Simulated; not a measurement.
All-electron atom: the xenon ion Xe+ in [Kr] 4d10 5s1 5p5 6s1 (not the ground configuration).

Method: Dirac Kohn-Sham, AM05, spin-unpolarised, spherical densities, finite nucleus; open shells are shared between the two j in proportion to 2j + 1; Fermi nuclear charge, rms radius 4.7859 fm; computed with a radial shooting solver on a logarithmic mesh with Libxc functionals.

Energy parts (eV):
| part | energy |
|---|---|
| total | -202532.194 |
| kinetic | 215107.987 |
| electron-nucleus | -491790.787 |
| Hartree | 79071.291 |
| exchange-correlation | -4920.685 |

Orbitals (lengths in bohr, moments of r in powers of bohr; <r^-3> diverges for s and p1/2):
orbital     occ.  eigenvalue (eV)  <r^-3>  small-component weight
1s1/2          2        -34325.83       -                3.96e-02
2s1/2          2        -5355.333       -                8.49e-03
2p1/2          2        -5034.055       -                8.52e-03
2p3/2          4        -4709.945    5563                8.08e-03
3s1/2          2        -1108.099       -                2.53e-03
3p1/2          2        -974.4291       -                2.47e-03
3p3/2          4        -912.8713    1081                2.35e-03
3d3/2          4        -677.1310   174.0                2.24e-03
3d5/2          6        -664.1065   160.4                2.20e-03
4s1/2          2        -213.1148       -                7.41e-04
4p1/2          2        -165.7509       -                6.78e-04
4p3/2          4        -153.3832   217.4                6.39e-04
4d3/2          4         -76.6413   27.34                4.98e-04
4d5/2          6         -74.6370   24.97                4.87e-04
5s1/2          1         -33.8170       -                1.47e-04
5p1/2    1.66667         -22.1927       -                1.12e-04
5p3/2    3.33333         -20.6282   27.37                1.04e-04
6s1/2          1          -7.1347       -                2.53e-05

The highest occupied level is 6s1/2 at -7.135 eV. The density falls to 0.001 e/bohr^3 at r = 4.84 bohr. Summed over all electrons, <r^2> = 67.86 bohr^2, which gives a Langevin (diamagnetic) susceptibility term of -53.7 x 10^-6 cm^3/mol.

Timing: the calculation behind this needed 0.12 s (wall time) on one thread (processor not recorded).
